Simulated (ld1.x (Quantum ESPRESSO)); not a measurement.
Pseudopotential generation for thulium (Tm): TM, PBE, fully relativistic.

| Item | Value |
| --- | --- |
| Element | thulium (Tm) |
| Generator | ld1.x (Quantum ESPRESSO) 7.5 |
| Type | norm-conserving Troullier–Martins (Kleinman–Bylander form) |
| Functional | PBE |
| Relativity | fully relativistic |
| Frozen core | [Kr] 4d10 |
| Valence charge | 23 |
| Reference configuration | 4f13 5s2 5p6 5d0.5 6s1.5 6p0 |
| Partial waves | 5p (bound): rc 1.90 bohr; 5d (bound): rc 2.90 bohr; 4f (bound): rc 1.25 bohr; 5s (bound): rc 2.10 bohr |
| Local potential | the s channel |
| Core correction | Bessel-smoothed model core inside 1.10 bohr |

Open shells are filled in proportion to 2j + 1 (rel_dist='average').

Occupied shells without a wave of their own: 6s. They enter only through the test configuration that unscreens the potential, and ld1.x also counts them in the model core charge.

All-electron outer shells of the reference configuration (PBE, scalar-relativistic, ld1.x):

| shell | level (eV) | outermost node (bohr) | outermost maximum (bohr) |
| --- | --- | --- | --- |
| 4p | -326.09 | 0.26 | 0.49 |
| 4d | -171.39 | 0.24 | 0.50 |
| 5s | -53.11 | 0.59 | 1.10 |
| 5p | -26.66 | 0.63 | 1.26 |
| 6s | -3.85 | 1.49 | 3.33 |
| 4f | -2.86 | – | 0.50 |
| 6p | -1.16 | 1.85 | 4.79 |
| 5d | -0.74 | 0.72 | 2.15 |

Question: Is a potential produced?

Answer: No. ld1.x (Quantum ESPRESSO) 7.5 stopped with "run_pseudo: Errors in PS-KS equation": the pseudo-atom solver did not find the valence states with the expected number of nodes, which is the usual sign of a ghost state. Before that it printed "Warning: n=4, l=3 expected 0 nodes, found 1".

Cost: the run behind this lasted 1.7 s of wall time on one thread (processor not recorded).
